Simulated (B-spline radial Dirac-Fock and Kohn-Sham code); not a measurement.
# K-line shifts caused by a second vacancy in Cm⁵⁷⁺

System: Cm⁵⁷⁺, configuration [Kr] 4d3.

Calculated with a radial B-spline solver, using ΔSCF Dirac-Fock with Breit, self-energy and vacuum polarisation, finite nucleus, configuration average. Each two-hole energy is an average over J within one jj subconfiguration, not an observable level; in light atoms, where LS coupling holds, the j-resolved values are not observed lines, and for a K spectator the Kα1 hypersatellite is nearly forbidden. Correlation and solid-state effects are left out.

Lines without a spectator: Kα2 (K-L2) 104585.3 eV, Kα1 (K-L3) 109274.2 eV, Kβ3 (K-M2) 122404.5 eV, Kβ1 (K-M3) 123541.2 eV. Shifts in eV with one spectator hole (a dash: not computed, or left out as unreliable):

| spectator hole | Kα2 | Kα1 | Kβ3 | Kβ1 |
| --- | --- | --- | --- | --- |
| K (1s) | +1516.4 | +1727.7 | +1997.5 | +2050.5 |
| L2 (2p1/2) | +220.8 | +327.1 | – | +555.7 |
| L3 (2p3/2) | +115.7 | +146.4 | +329.5 | – |
| M2 (3p1/2) | – | +59.8 | +102.5 | +123.6 |
| M3 (3p3/2) | +21.59 | – | +70.6 | +76.4 |
| M4 (3d3/2) | +6.59 | +5.04 | – | – |
| M5 (3d5/2) | -0.19 | +6.70 | – | – |
